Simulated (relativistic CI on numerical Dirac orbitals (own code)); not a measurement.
## Electric-dipole lines of Rn XXII

Computed by Dirac-Coulomb-Breit CI, orbitals from a KLI potential per configuration, QED by a radiative potential, unscaled Slater integrals (own radial code, finite nucleus).

CI space (outside the closed core [Kr] 4d10): 4f14 5s2 5p3, 4f14 5s 5p4, 4f14 5s2 5p2 5d, 4f14 5s 5p3 5d, 4f14 5s2 5p2 5f, 4f13 5s2 5p4, 4f14 5s 5p3 5f, 4f14 5s2 5p2 5g, 4f14 5p4 5d, 4f14 5s2 5p2 6s, 4f14 5s 5p2 5d2, 4f14 5s 5p3 5g, 4f14 5s2 5p 5d 5f, 4f13 5s2 5p3 5d, 4f14 5s2 5p2 6p, 4f14 5p4 6s, 4f14 5s 5p3 6s, 4f14 5s2 5p2 6d, 4f14 5s 5p2 5d 6s, 4f14 5s2 5p 5f 6s, 4f14 5p5, 4f13 5p6, 4f14 5s2 5p 5d2, 4f14 5s2 5d3, 4f14 5s 5p 5d3, 4f14 5s2 5d2 5f, 4f14 5s 5p 5d2 5f, 4f14 5p3 5d2, 4f14 5p2 5d3, 4f14 5p2 5d2 5f, 4f13 5p4 5d2, 4f14 5s2 5p 5f2, 4f14 5s2 5d 5f2, 4f14 5s 5p 5d 5f2, 4f14 5s2 5f3, 4f14 5s 5p 5f3, 4f14 5s2 5p 5d 6s, 4f14 5s2 5d2 6s, 4f14 5s 5p 5d2 6s, 4f14 5s2 5d 5f 6s, 4f14 5s 5p 5d 5f 6s, 4f14 5p4 5f, 4f13 5p5 5f, 4f14 5s 5p2 5d 5f, 4f14 5p2 5d 5f2, 4f14 5s2 5p 6s2, 4f14 5s2 5d 6s2, 4f14 5s 5p 5d 6s2, 4f14 5s2 5f 6s2, 4f14 5s 5p 5f 6s2. Double excitations out of closed p, d and f shells are left out; levels of such configurations are missing from the list, as are those of other unlisted configurations, and high levels can miss mixing partners. These lack a partner that the ground configuration has and come out too high: 4f13 5s2 5p3 5d, 4f14 5s2 5p2 5g, 4f14 5s 5p3 5g, 4f14 5s2 5p2 6p, 4f14 5s2 5p2 6d.

| λ vac (nm) | Lower | Upper | A (s⁻¹) | E lower (eV) | E upper (eV) |
| --- | --- | --- | --- | --- | --- |
| 9.1989 | 4f14 5s2 5p2 5d 2D_3/2 [6] | 4f14 5s2 5p 5d2 2D°_3/2 [100] | 1.01e+12 | 83.685 | 218.467 |
| 9.3439 | 4f14 5s2 5p3 2P°_3/2 [1] | 4f14 5s2 5p2 5d 2D_3/2 [20] | 9.09e+11 | 0.000 | 132.691 |
| 9.3601 | 4f14 5s2 5p3 4S°_3/2 [2] | 4f14 5s2 5p2 5d 2D_3/2 [43] | 5.38e+11 | 37.907 | 170.367 |
| 9.3898 | 4f14 5s 5p4 4P_5/2 [7] | 4f14 5s 5p3 5d 4D°_7/2 [108] | 4.20e+11 | 89.146 | 221.188 |
| 9.3922 | 4f14 5s2 5p3 2P°_3/2 [1] | 4f14 5s2 5p2 5d 2D_5/2 [18] | 7.08e+11 | 0.000 | 132.007 |
| 9.4157 | 4f14 5s2 5p3 2D°_5/2 [3] | 4f14 5s2 5p2 5d 2F_7/2 [48] | 5.54e+11 | 40.929 | 172.607 |
| 9.4208 | 4f14 5s2 5p3 2P°_1/2 [4] | 4f14 5s2 5p2 5d 2D_3/2 [53] | 6.10e+11 | 44.736 | 176.343 |
| 9.4564 | 4f14 5s 5p4 4P_5/2 [7] | 4f14 5s 5p3 5d 4P°_5/2 [104] | 6.54e+11 | 89.146 | 220.258 |
| 9.5576 | 4f14 5s2 5p3 2D°_5/2 [3] | 4f14 5s2 5p2 5d 2D_5/2 [44] | 3.91e+11 | 40.929 | 170.652 |
| 9.6001 | 4f14 5s2 5p2 5d 2D_5/2 [8] | 4f14 5s 5p3 5d 4D°_7/2 [118] | 4.49e+11 | 97.305 | 226.454 |
| 10.656 | 4f14 5s2 5p2 5d 2F_5/2 [12] | 4f14 5s2 5p2 5f 4G°_7/2 [164] | 6.46e+11 | 121.745 | 238.092 |
| 10.734 | 4f14 5s2 5p2 5d 2G_7/2 [14] | 4f14 5s2 5p2 5f 2G°_9/2 [170] | 4.04e+11 | 124.609 | 240.118 |
| 11.776 | 4f14 5s2 5p2 5d 2F_7/2 [24] | 4f14 5s2 5p2 5f 2G°_9/2 [199] | 5.06e+11 | 139.456 | 244.738 |
| 11.973 | 4f14 5s2 5p3 2P°_3/2 [5] | 4f14 5s2 5p2 5d 2D_5/2 [62] | 6.13e+11 | 83.215 | 186.766 |
| 12.007 | 4f14 5s2 5p2 5d 2D_5/2 [8] | 4f14 5s2 5p2 5f 2F°_7/2 [82] | 3.60e+11 | 97.305 | 200.562 |
| 12.177 | 4f14 5s2 5p3 2D°_5/2 [3] | 4f14 5s 5p4 2D_5/2 [27] | 3.21e+11 | 40.929 | 142.747 |
| 12.198 | 4f14 5s2 5p3 4S°_3/2 [2] | 4f14 5s2 5p2 5d 2F_5/2 [25] | 3.10e+11 | 37.907 | 139.549 |
| 12.260 | 4f14 5s2 5p3 2P°_3/2 [5] | 4f14 5s2 5p2 5d 2D_3/2 [58] | 4.13e+11 | 83.215 | 184.340 |
| 12.584 | 4f14 5s2 5p3 2D°_5/2 [3] | 4f14 5s2 5p2 5d 2F_7/2 [24] | 2.67e+11 | 40.929 | 139.456 |
| 12.742 | 4f14 5s2 5p3 2P°_3/2 [1] | 4f14 5s2 5p2 5d 2D_5/2 [8] | 1.74e+11 | 0.000 | 97.305 |

Terms are leading LS components. Brackets give the number of a level in order of energy, since labels repeat. The list gives strong lines, with weight on those to low levels, without lines whose two gauges differ by over a factor of 2.5, among the lowest 400 of 10163 levels, so that lines to higher ones, which can be the strongest, are missing. Levels whose partners in the same complex of configurations lie outside the list can be far off, and so can their lines. Rates are taken at the computed energies, electric ones in the length gauge.

At this charge energies of transitions that change n are usually good to better than 1 %, and those within a shell (Δn = 0) to a few per cent.

LS names give the leading component of a level, which can be under half, so a name can repeat, a term be missing and a line seem to break the LS rules.

Run time: the calculation behind this took 15 s of wall time on one thread of Arm Neoverse V1. The host was shared with other jobs.
